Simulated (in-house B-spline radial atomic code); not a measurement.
## Removing one electron from Pu LXVII (Pu66+)

Closed shell [Ar] 3d10. Computed with an all-electron radial atomic-structure program (B-spline basis): Koopmans values of Dirac-Hartree-Fock plus a diagonal self-energy, in second order or with its direct term screened (direct RPA, with the hole-particle interaction, or full time-dependent Hartree-Fock), linearised in energy; no-pair Dirac-Coulomb Hamiltonian, finite nucleus. Shifts add to the Koopmans value (the ΔSCF shift is orbital relaxation alone); the final value takes TDHF screening with Breit and QED.

Command:
```bash
python run_mb.py task.json out
```
Settings (nuclear radius in fm, box in bohr, cutoff in hartree):
```
basis_form          2
Z                   94
core_configuration  [Ar] 3d10
rms_radius          5.8948
mass_number         244
speed_of_light      137.036
box_radius          2.097
lmax                7
intervals           55
virtual_cutoff      35344.0
```

Time taken, with all properties: 13 s on 1 thread of Intel(R) Xeon(R) 6975P-C, on a shared host.

Energies in eV:

| subshell | Koopmans | ΔSCF shift | second order | direct RPA | hole-particle | TDHF | Breit + QED | final |
| --- | --- | --- | --- | --- | --- | --- | --- | --- |
| 3d5/2 | 7836.36 | -3.801 | ? | ? | ? | ? | ? | ? |
| 3d3/2 | 8049.92 | -4.341 | -2.716 | -2.104 | -2.311 | -2.343 | -11.031 | 8036.54 |
| 3p3/2 | 8586.23 | -2.862 | -4.378 | -3.668 | -3.922 | -3.953 | -14.642 | 8567.63 |
| 3p1/2 | 9640.34 | -4.005 | -6.969 | -5.762 | -6.225 | -6.282 | -26.115 | 9607.94 |
| 3s1/2 | 9997.80 | -3.186 | -7.194 | -6.056 | -6.533 | -6.583 | -26.820 | 9964.39 |

Q: What does the self-energy do to 3d5/2?

A: It shifts the removal energy by -2.215 eV in second order, -1.695 with direct RPA, -1.878 with the hole-particle term and -1.904 with TDHF screening (quasi-particle weight 0.999); Breit and QED add -8.037 eV. The final value is 7826.42 eV, against 7830 ± 40 eV (NIST, tabulated theory).
